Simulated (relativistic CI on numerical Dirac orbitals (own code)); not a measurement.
**Energy levels of Es22+**

These numbers are calculated, not measured: Dirac-Coulomb-Breit CI, orbitals from a KLI potential per configuration, a model potential for QED, unscaled Slater integrals (own radial code, finite nucleus).

CI space (outside the closed core [Kr] 4d10 4f14): 5s²5p⁶5d⁹, 5s²5p⁶5d⁸5f, 5s²5p⁵5d¹⁰, 5s²5p⁶5d⁸6s, 5s²5p⁶5d⁸5g, 5s5p⁶5d¹⁰, 5s²5p⁵5d⁹5f, 5s²5p⁶5d⁸6p, 5s²5p⁶5d⁷5f6s, 5s²5p⁶5d⁷6s6p, 5s²5p⁶5d⁸6d, 5s²5p⁵5d⁹5g, 5s5p⁶5d⁹5f, 5s²5p⁵5d⁹6s, 5s²5p⁶5d⁷6s², 5s²5p⁶5d⁶5f6s², 5s²5p⁶5d⁶5g6s², 5s²5p⁵5d⁷5f6s². Double excitations out of closed p, d and f shells are left out; levels of such configurations are missing from the list, as are those of other unlisted configurations, and high levels can miss mixing partners.

The lowest level is 5s²5p⁶5d⁹ ²D5/2, with 100 % of that term; Hund's rules for 5s²5p⁶5d⁹ give ²D with J = 5/2, in agreement.

```
No.  Configuration  Term     J   E (eV)    %  Next component (%)
  1      5s²5p⁶5d⁹    ²D   5/2    0.000  100                    
  2      5s²5p⁶5d⁹    ²D   3/2   15.975  100                    
  3      5d⁸(3F)6s    ⁴F   9/2  133.988   88               12 ²G
  4     5s²5p⁵5d¹⁰   ²P°   3/2  135.243   68  23 5s²5p⁶5d⁸5f ²P°
  5      5d⁸(3F)6s    ²F   7/2  135.757   58               28 ⁴F
  6      5d⁸(1D)6s    ²D   5/2  136.739   47               45 ⁴P
  7      5d⁸(1D)6s    ²D   3/2  137.549   51               29 ²P
  8      5d⁸(3F)5f   ⁴F°   5/2  139.287   29              28 ⁴D°
  9      5d⁸(3F)5f   ⁴F°   7/2  140.026   49              19 ⁴D°
 10      5d⁸(3F)5f   ⁴D°   3/2  140.830   27              24 ⁴P°
 11      5d⁸(3F)5f   ⁴F°   9/2  141.917   39              35 ⁴G°
 12      5d⁸(3F)5f   ²I°  13/2  141.943   39              37 ⁴I°
 13      5d⁸(1D)5f   ²F°   5/2  142.077   37              21 ⁴D°
 14      5d⁸(1S)6s    ²S   1/2  142.105   46               41 ⁴P
 15      5d⁸(3F)5f   ⁴H°  11/2  142.987   42              24 ⁴G°
 16      5d⁸(3F)5f   ⁴I°  15/2  143.683   86              14 ²K°
 17      5d⁸(3F)5f   ⁴D°   7/2  143.965   32              22 ⁴F°
 18      5d⁸(1G)5f   ²P°   1/2  144.091   45              29 ²S°
 19      5d⁸(1D)5f   ²D°   3/2  144.524   48              18 ⁴F°
 20      5d⁸(3F)5f   ²G°   9/2  144.608   49              19 ⁴F°
 21      5d⁸(3F)5f   ⁴H°  13/2  144.963   69              28 ²I°
 22      5d⁸(1D)5f   ²H°   9/2  145.932   29              24 ²G°
 23      5d⁸(1D)5f   ²P°   1/2  146.573   50              44 ⁴D°
 24      5d⁸(3F)5f   ²F°   7/2  146.640   40              33 ²G°
 25      5d⁸(3F)5f   ²H°  11/2  146.842   46              40 ⁴G°
 26    5s²5p⁶5d⁸5f   ²F°   5/2  148.792   30              30 ²D°
 27      5d⁸(1D)5f   ²G°   9/2  148.990   42              33 ⁴F°
 28      5d⁸(3F)6s    ⁴F   7/2  149.818   71               28 ²F
 29      5d⁸(3F)6s    ⁴F   5/2  150.036   72               21 ²F
 30      5d⁸(3F)5f   ⁴G°  11/2  150.256   47              41 ²H°
 31    5s²5p⁶5d⁸5f   ²P°   3/2  150.276   24              20 ⁴P°
 32      5d⁸(1D)5f   ²P°   3/2  151.341   34              30 ²D°
 33      5d⁸(1S)5f   ²F°   5/2  151.886   37              29 ⁴G°
 34      5d⁸(3F)5f   ⁴G°   7/2  151.914   40              23 ²G°
 35      5d⁸(3P)6s    ⁴P   3/2  152.231   67               19 ⁴F
 36      5d⁸(3P)6s    ⁴P   5/2  152.436   43               36 ²F
 37      5d⁸(3F)5f   ⁴F°   5/2  152.593   30              17 ²F°
 38      5d⁸(3P)6s    ²P   3/2  153.738   57               24 ⁴P
 39      5d⁸(1G)6s    ²G   9/2  153.937   88               12 ⁴F
 40      5d⁸(3P)5f   ⁴F°   3/2  154.083   78              15 ²D°
 41      5d⁸(1G)6s    ²G   7/2  154.304   85               14 ²F
 42      5d⁸(3P)6s    ²P   1/2  154.493   68               31 ⁴P
 43      5d⁸(1S)5f   ²F°   7/2  154.672   41              28 ⁴D°
 44      5d⁸(3F)5f   ⁴D°   1/2  155.611   48              26 ⁴P°
 45      5d⁸(3P)5f   ⁴F°   5/2  156.023   39              22 ²F°
 46      5d⁸(3F)5f   ⁴D°   3/2  157.146   43              28 ²P°
 47      5d⁸(3F)5f   ⁴I°  11/2  157.160   61              22 ²I°
 48      5d⁸(3F)5f   ⁴H°   9/2  157.364   39              38 ²G°
 49      5d⁸(3F)5f   ⁴H°   7/2  157.871   29              19 ⁴G°
 50      5d⁸(1G)5f   ²K°  13/2  158.795   72              24 ⁴I°
 51      5d⁸(3F)5f   ⁴P°   1/2  158.948   48              37 ⁴D°
 52      5d⁸(3P)5f   ⁴F°   9/2  159.054   41              23 ⁴G°
 53      5d⁸(1G)5f   ²D°   5/2  159.704   51              24 ⁴F°
 54      5d⁸(3P)5f   ⁴G°   9/2  159.845   32              26 ²H°
 55      5d⁸(3F)5f   ²I°  13/2  159.977   40              37 ⁴I°
 56      5d⁸(3F)5f   ²G°   7/2  160.046   35              25 ⁴D°
 57      5d⁸(1G)5f   ²D°   3/2  160.735   36              32 ²P°
 58      5d⁸(3F)5f   ²S°   1/2  160.930   35              32 ²P°
 59      5d⁸(3F)5f   ⁴H°  11/2  160.944   47              24 ²H°
 60      5d⁸(1G)5f   ²F°   7/2  161.029   67              10 ⁴H°
 61      5d⁸(3F)5f   ²F°   5/2  161.394   31              28 ⁴P°
 62      5d⁸(1G)5f   ²K°  15/2  161.861   86              14 ⁴I°
 63      5d⁸(3P)5f   ⁴D°   3/2  162.157   47              24 ⁴F°
 64      5d⁸(3P)5f   ²F°   5/2  162.719   29              24 ⁴G°
 65      5d⁸(3F)5f   ²H°   9/2  162.925   30              20 ⁴F°
 66      5d⁸(1G)5f   ²G°   7/2  163.105   42              23 ⁴F°
 67      5d⁸(3P)5f   ⁴G°  11/2  163.345   40              36 ²I°
 68      5d⁸(3P)5f   ⁴D°   5/2  163.698   43              35 ²F°
 69      5d⁸(3P)5f   ⁴G°   7/2  164.006   37              26 ²G°
 70      5d⁸(1G)5f   ²I°  11/2  164.240   70              25 ²H°
```

Energies count from the lowest computed level; ° marks odd parity. Percentages are summed over parent terms; the parents shown are those of the largest component, closed shells are left out there.

The mean weight of the leading LS term, summed over parents, in these 70 levels is 50 %, and that of the leading jj configuration (from the same eigenvectors) 85 %, so jj coupling describes them better and the LS labels are nominal.

At this charge energies of transitions that change n are usually good to better than 1 %, and those within a shell (Δn = 0) to a few per cent.

LS names give the leading component of a level, which can be under half, so a name can repeat, a term be missing and a line seem to break the LS rules.

Cost: the calculation behind this took 4.7 s on one thread of Intel Xeon Platinum 8259CL (Skylake/Cascade Lake). The host was shared, so the time is rough.
